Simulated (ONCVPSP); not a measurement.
Logarithmic derivatives: fermium (Fm), ONCV

fermium, optimised norm-conserving Vanderbilt (ONCV), made with ONCVPSP 4.0.1 (LDA (Perdew-Wang 92), scalar-relativistic). Core [Xe] 4f14 5d10 5f11, reference 6s2 6p6 6d2 7s1. Waves: 6s+7s: rc 2.30 bohr, ncon 5, nbas 10, qcut 4.3 1/bohr, 2 projectors; 6p: rc 2.30 bohr, ncon 3, nbas 8, qcut 5.9 1/bohr, local; 6d: rc 4.00 bohr, ncon 5, nbas 10, qcut 4.6 1/bohr, 2 projectors, debl 3.3 Ha. Local part: the p channel. Core correction: none.

The phase is arctan(r·R′/R) of the radial function R(r), unwrapped; energies in Ha, scanned from -4 to 5 Ha. A pole is an energy at which the radial function vanishes at the test radius. The pseudo phase is shifted by a multiple of π to meet the all-electron one at the reference energy, and phase errors are pseudo minus all-electron; the curves can meet again beyond the range given. Levels narrower than the energy grid can be missing from the lists of poles.

```tsv
channel	radius (bohr)	reference energy (Ha)	poles, all-electron	poles, pseudo	unbroken range about the reference energy with phases within 0.05 rad	phase error 1 Ha above the reference energy (rad)
s	2.33	-0.18	-2.26, 2.70	-2.26, 2.33	below 2.6	-0.009
p	2.33	-1.02	-0.68, 4.31	-0.70, 3.01	-1.4 to 0.0	-0.051
d	4.07	-0.06	0.07, 1.34, 3.49	0.07, 1.41, 3.50	below 0.3	+0.033
```

Phases in the p channel:

```
E (Ha)  all-electron  pseudo
 -3.98         1.367   1.365
 -3.74         1.357   1.354
 -3.50         1.345   1.341
 -3.26         1.330   1.326
 -3.02         1.312   1.307
 -2.78         1.290   1.284
 -2.54         1.260   1.252
 -2.30         1.218   1.208
 -2.06         1.153   1.139
 -1.82         1.034   1.013
 -1.58         0.748   0.711
 -1.34        -0.194  -0.238
 -1.10        -1.164  -1.165
 -0.86        -1.465  -1.467
 -0.62        -1.598  -1.608
 -0.38        -1.683  -1.704
 -0.14        -1.754  -1.793
  0.10        -1.827  -1.898
  0.34        -1.915  -2.058
  0.58        -2.040  -2.364
  0.82        -2.248  -3.031
  1.06        -2.641  -3.818
  1.30        -3.297  -4.211
  1.54        -3.872  -4.394
  1.78        -4.180  -4.497
  2.02        -4.344  -4.564
  2.26        -4.443  -4.612
  2.50        -4.509  -4.649
  2.74        -4.556  -4.681
  2.98        -4.593  -4.709
  3.22        -4.622  -4.735
  3.46        -4.646  -4.762
  3.70        -4.667  -4.791
  3.94        -4.686  -4.824
  4.18        -4.703  -4.865
  4.42        -4.720  -4.922
  4.66        -4.736  -5.012
  4.90        -4.752  -5.183
```

The ONCVPSP run behind this took 3.7 s of wall time on one thread (processor not recorded).
